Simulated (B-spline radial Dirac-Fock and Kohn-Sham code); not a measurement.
# Energy-loss ionisation edge M2 of Cf

System: the Cf atom in the configuration [Rn] 5f10 7s2. Calculated with an atomic code on a B-spline grid, using the first Born approximation with generalised oscillator strengths from a Dirac-Hartree-Slater potential (longitudinal and transverse terms; continuum final states only, so no white lines or fine structure). The edge is taken at 6345.0 eV (tabulated value).

The run's input, task.json:

```json
{"items": [{
  "Z": 98,
  "q": 0,
  "cfg": [[1, 0, 2], [2, 0, 2], [2, 1, 6], [3, 0, 2], [3, 1, 6], [3, 2, 10], [4, 0, 2], [4, 1, 6], [4, 2, 10], [4, 3, 14], [5, 0, 2], [5, 1, 6], [5, 2, 10], [5, 3, 10], [6, 0, 2], [6, 1, 6], [7, 0, 2]],
  "A": 251,
  "rrms": 5.8435,
  "do": "eels",
  "beams": [[60, 20], [60, 50], [80, 20], [80, 50], [100, 100], [120, 20], [120, 50], [200, 5], [200, 10], [200, 20], [200, 100], [300, 10], [300, 50], [300, 100]],
  "edges": {"M2": 6345.0}
}]}
```

Run with: `python xray2_run.py task.json out`

Edge shape dσ/dE in barn per eV:

```
E − edge (eV)  80 kV, 20 mrad  80 kV, 50 mrad  200 kV, 100 mrad
            1         0.00469          0.0201            0.0378
            3         0.00421          0.0182            0.0354
            6         0.00398          0.0174            0.0356
           10         0.00398          0.0177            0.0382
           15         0.00409          0.0184            0.0418
           20         0.00416          0.0189            0.0440
           30         0.00418          0.0192            0.0456
           40         0.00415          0.0191            0.0460
           50         0.00412          0.0190            0.0461
           65         0.00410          0.0189            0.0461
           80         0.00407          0.0188            0.0458
          100         0.00402          0.0186            0.0454
          125         0.00395          0.0183            0.0450
          150         0.00389          0.0181            0.0445
          200         0.00377          0.0176            0.0435
          250         0.00366          0.0171            0.0426
          300         0.00354          0.0166            0.0417
```

For the first setting the maximum lies 1 eV above the edge. The intensity 300 eV above the edge is 76 % of the maximum.
